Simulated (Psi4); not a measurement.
AuCl, charge +1, doublet, geometry from GFN2-xTB (such geometries of metal compounds can be far from the true shape) (the multiplicity is a formal guess) (core potentials on Au).

The Psi4 input:
```
memory 2 GB

molecule {
1 2
Au   -0.00000000   -0.00000000   -0.39469027
Cl    0.00000000    0.00000000    1.83414892
}

set {
  basis def2-tzvpd
  reference uks
}

energy('tpss')
print_variables()
```

### Question
Predict the total energy from Psi4 1.11 with TPSS/def2-TZVPD.

### Answer
-595.5742 Eh

### Question
What <S^2> does TPSS/def2-TZVPD give?

### Answer
0.754

### Question
Estimate the number of basis functions that TPSS/def2-TZVPD returns for this input.

### Answer
89

### Question
What is the computed nuclear repulsion energy (TPSS/def2-TZVPD)?

### Answer
76.6876 Eh

These values belong to the state on which the SCF converged, which isn't shown to be the lowest.
